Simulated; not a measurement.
`[F][Ga]([F])[CH2][SeH]` + CH₃OH → `C[O][Ga]([F])[F]` + `C[SeH]` at 500 K and 1 bar (ligand exchange at a Ga–C bond).

Isolated molecules relaxed with PBE0-D4/def2-TZVP; ΔE leaves out vibrations. CCSD(T)/CBS is the MP2 limit (def2-TZVPP, def2-QZVPP) plus CCSD(T) − MP2 in def2-TZVPP, frozen cores. This one scheme is used for every species. For Ga, Se outer-core shells are correlated without core-valence functions, which leaves a few kJ/mol of doubt a bond. Scalar relativity is left out up to krypton. One conformer a species, not always the lowest.

```tsv
species	CCSD(T)/CBS energy (Eh)	H − E (kJ/mol)	S (J/(mol·K))
`[F][Ga]([F])[CH2][SeH]`	-4564.17604	149.5	445.3
CH₃OH	-115.61712	157.0	265.4
`C[O][Ga]([F])[F]`	-2238.65049	163.6	414.7
`C[SeH]`	-2441.15625	142.1	299.3
```

H − E and S are ideal-gas, rigid-rotor, harmonic terms from PBE0-D4/def2-TZVP, for one conformer and one mirror image of each species. 1 Eh = 2625.50 kJ/mol, R = 8.31446 J/(mol·K).

Question: By hand: ΔE, ΔH, ΔS and ΔG.

Answer: ΔE = (-2238.65049) + (-2441.15625) − (-4564.17604) − (-115.61712) = -0.01358 Eh = -35.7 kJ/mol. Δ(H − E) = 163.6 + 142.1 − 149.5 − 157.0 = -0.8, so ΔH = -36.5 kJ/mol. ΔS = 414.7 + 299.3 − 445.3 − 265.4 = 3.3 J/(mol·K). ΔG = -36.5 − 500 × (3.3)/1000 = -38.1 kJ/mol.

Question: By hand: the equilibrium constant, and the temperature at which ΔG would vanish if ΔH and ΔS stayed fixed.

Answer: log₁₀ K = −ΔG/(RT ln 10) = 4.0. ΔH and −TΔS have one sign here, so there is no such temperature. One of them is within its doubt of zero, so this could turn.

The number of gas molecules stays the same, so ΔS is small and ΔH decides. A doubt of 5 kJ/mol in ΔE shifts log₁₀ K by 0.5 here. Other conformers and mirror images would add mixing entropy, several J/(mol·K) or more a flexible species. Modes under 60 cm⁻¹, often nearly free rotors, make the harmonic entropy too high. These are equilibria of isolated gas molecules and say nothing of rates. Largest T1 diagnostic: 0.014 (customary marks: 0.02 for closed shells, 0.045 for open ones).

Wall times of runs on species here (6 to 8 atoms): PBE0-D4/def2-TZVPP single point (4 runs), 1.2 to 7 s each on 2 to 4 threads; MP2/def2-QZVPP single point (3 runs), 9.5 to 46 s each on 2 to 4 threads; PBE0-D4/def2-TZVP relaxation (4 runs), 6 s to 2 min each on 2 to 4 threads; CCSD(T)/def2-QZVPP single point, 87 s on 2 threads; CCSD(T)/def2-TZVPP single point (4 runs), 6.5 s to 5.2 min each on 2 to 4 threads; PBE0-D4/def2-TZVP vibrational analysis (4 runs), 29 s to 5.2 min each on 2 to 4 threads. The processor was Arm Neoverse V2 (where recorded). Some hosts were shared with other jobs. The program was a development build.
